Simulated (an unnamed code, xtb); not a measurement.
One start relaxed at several levels (xtb for GFN2-xTB, else the unnamed code in def2-TZVP; the unnamed code runs restricted): VOCl3, start shape: trigonal monopyramidal, Cl at the apex.

```xyz
5

V     -0.0610    -0.4051    -0.3485
Cl     0.7493     1.3126     1.4596
Cl    -0.1994     1.5240    -2.1192
Cl    -2.1483    -0.9785     1.1317
O      1.6593    -1.4531    -0.1238
```
Charge 0, spin multiplicity 1.

Bonds are judged by distance (1.2 times the sum of covalent radii, 1.32 for bridging hydrogen, 1.5 where pieces are held stiffly; atoms across a flat four-ring of two O, N, S or halogen bridges, and doubly bridged s-block atoms, are not joined).

```
level       first stationary point  lowering from it (kcal/mol)          final structure  point group  Cl–V bonds (Å)  O–V bonds (Å)  lowest mode (cm⁻¹)  rough cost (core-s, shared machine)
----------  ----------------------  ---------------------------  -----------------------  -----------  --------------  -------------  ------------------  -----------------------------------
GFN2-xTB                   minimum                          0.0  same bonds, tetrahedral          C3v           2.004          1.519                 144                                    -
PBE-D3(BJ)                 minimum                          0.0  same bonds, tetrahedral          C3v           2.147          1.572                 123                                   70
```
